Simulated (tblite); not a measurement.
C₂H₁₂AsNSi₂.
SMILES with atom numbers: `[CH3:1][N:2]([CH3:3])[SiH2:4][SiH2:5][AsH2:6]` (hydrogens: H7, H8, H9 on C1; H10, H11, H12 on C3; H13, H14 on Si4; H15, H16 on Si5; H17, H18 on As6)

Computed with GFN2-xTB (tblite), gas phase: L-BFGS steps from a force-field or distance-geometry start until the largest atomic force falls under 0.01 eV/Å.

Step 21: E = -521.1929 eV
```
atom  x, y, z in Å  |  force x, y, z in eV/Å
C1     -0.8501    0.9097   -1.2284   -0.014  -0.008   0.036
N2     -1.1316   -0.1544   -0.3026   -0.042  -0.080  -0.069
C3     -2.4246   -0.0464    0.3165    0.000   0.038   0.007
Si4     0.0924   -1.2760    0.1603    0.008   0.076   0.030
Si5     1.8311   -0.2783    1.3817   -0.013  -0.038  -0.054
As6     3.4924    0.6844    0.0354   -0.100  -0.028  -0.036
H7     -1.6615    1.0013   -1.9612    0.079  -0.025   0.025
H8      0.0798    0.6953   -1.7557   -0.071   0.050   0.001
H9     -0.7501    1.8790   -0.7189    0.010  -0.038   0.003
H10    -2.5369    0.9020    0.8555    0.041   0.027   0.016
H11    -2.5645   -0.8603    1.0234   -0.005   0.006  -0.051
H12    -3.2170   -0.0921   -0.4414    0.037  -0.023   0.031
H13    -0.6492   -2.3434    0.8460    0.045   0.036  -0.005
H14     0.6077   -1.8189   -1.1205    0.016   0.008   0.089
H15     1.3895    0.7897    2.3069   -0.018  -0.048  -0.001
H16     2.5312   -1.2433    2.2607   -0.058   0.023  -0.022
H17     3.2579   -0.3450   -1.0430    0.029   0.090   0.008
H18     2.4947    1.6031   -0.6262    0.055  -0.068  -0.007
```

Step 22: E = -521.1955 eV
```
atom  x, y, z in Å  |  force x, y, z in eV/Å
C1     -0.8526    0.9070   -1.2290    0.000   0.070  -0.005
N2     -1.1350   -0.1620   -0.3125   -0.051  -0.101  -0.057
C3     -2.4223   -0.0471    0.3134   -0.086   0.065   0.038
Si4     0.0906   -1.2764    0.1626   -0.013   0.044   0.049
Si5     1.8288   -0.2829    1.3806    0.007   0.036  -0.031
As6     3.4915    0.6847    0.0368   -0.105  -0.037  -0.035
H7     -1.6604    1.0079   -1.9645    0.065  -0.052   0.029
H8      0.0788    0.7027   -1.7553   -0.039   0.015  -0.017
H9     -0.7546    1.8732   -0.7137    0.008  -0.021   0.027
H10    -2.5289    0.9034    0.8522    0.052   0.001   0.006
H11    -2.5632   -0.8590    1.0222   -0.004   0.001  -0.045
H12    -3.2227   -0.0894   -0.4378    0.073  -0.025   0.034
H13    -0.6495   -2.3443    0.8527    0.054   0.060  -0.024
H14     0.6109   -1.8180   -1.1135    0.025  -0.012   0.052
H15     1.3918    0.7897    2.3061   -0.015  -0.071  -0.019
H16     2.5316   -1.2427    2.2604   -0.051   0.003  -0.010
H17     3.2625   -0.3415   -1.0458    0.028   0.085   0.013
H18     2.4938    1.6011   -0.6265    0.050  -0.060  -0.006
```

Step 23: E = -521.1982 eV
```
atom  x, y, z in Å  |  force x, y, z in eV/Å
C1     -0.8551    0.9048   -1.2294    0.016   0.110  -0.034
N2     -1.1397   -0.1714   -0.3239   -0.055  -0.088  -0.042
C3     -2.4208   -0.0470    0.3108   -0.127   0.066   0.054
Si4     0.0887   -1.2757    0.1659   -0.028   0.010   0.049
Si5     1.8265   -0.2870    1.3787    0.020   0.097  -0.002
As6     3.4888    0.6843    0.0379   -0.069  -0.035  -0.010
H7     -1.6582    1.0138   -1.9675    0.028  -0.064   0.018
H8      0.0771    0.7108   -1.7553    0.007  -0.023  -0.033
H9     -0.7590    1.8669   -0.7077    0.004   0.001   0.057
H10    -2.5197    0.9053    0.8491    0.058  -0.016   0.002
H11    -2.5621   -0.8577    1.0201   -0.007  -0.008  -0.022
H12    -3.2274   -0.0870   -0.4337    0.077  -0.016   0.022
H13    -0.6486   -2.3442    0.8593    0.052   0.071  -0.032
H14     0.6148   -1.8173   -1.1050    0.033  -0.028   0.015
H15     1.3936    0.7881    2.3051   -0.014  -0.080  -0.029
H16     2.5307   -1.2419    2.2598   -0.041  -0.020   0.002
H17     3.2677   -0.3360   -1.0486    0.021   0.056  -0.001
H18     2.4939    1.5976   -0.6272    0.024  -0.033  -0.016
```

Question: Estimate the geometry and energy of step 24. (The exact step hangs on the optimiser's Hessian estimate; all steps are aligned on step 23, rigid shifts and turns removed.)

Answer: E = -521.2006 eV, largest force 0.116 eV/Å
```
atom  x, y, z in Å  |  force x, y, z in eV/Å
C1     -0.8570    0.9039   -1.2300    0.025   0.092  -0.035
N2     -1.1453   -0.1809   -0.3354   -0.046  -0.044  -0.029
C3     -2.4208   -0.0462    0.3093   -0.100   0.038   0.044
Si4     0.0864   -1.2744    0.1697   -0.025  -0.003   0.023
Si5     1.8249   -0.2892    1.3766    0.023   0.109   0.019
As6     3.4850    0.6832    0.0388   -0.005  -0.017   0.023
H7     -1.6558    1.0180   -1.9700   -0.010  -0.057   0.000
H8      0.0758    0.7179   -1.7559    0.040  -0.050  -0.037
H9     -0.7628    1.8613   -0.7010    0.001   0.018   0.077
H10    -2.5102    0.9072    0.8466    0.054  -0.016   0.009
H11    -2.5612   -0.8568    1.0178   -0.016  -0.014   0.007
H12    -3.2307   -0.0849   -0.4298    0.044   0.000  -0.001
H13    -0.6469   -2.3430    0.8649    0.037   0.061  -0.025
H14     0.6191   -1.8170   -1.0965    0.034  -0.036  -0.006
H15     1.3948    0.7850    2.3038   -0.020  -0.063  -0.020
H16     2.5288   -1.2415    2.2591   -0.032  -0.034   0.007
H17     3.2728   -0.3296   -1.0513    0.010   0.014  -0.025
H18     2.4945    1.5934   -0.6284   -0.011   0.002  -0.031
```

The energy changes by -0.0024 eV. The first-order estimate −F·Δx gives -0.0033 eV and the mean of the old and new forces, exact on a quadratic surface, -0.0023 eV. The step makes an angle of 70° with the force vector and moves no atom by more than 0.016 Å.

The cost below is that of the whole relaxation. The run took 3.6 s on Intel Xeon at 2.50 GHz, one thread, shared host with 64 logical CPUs at a one-minute load of 61.
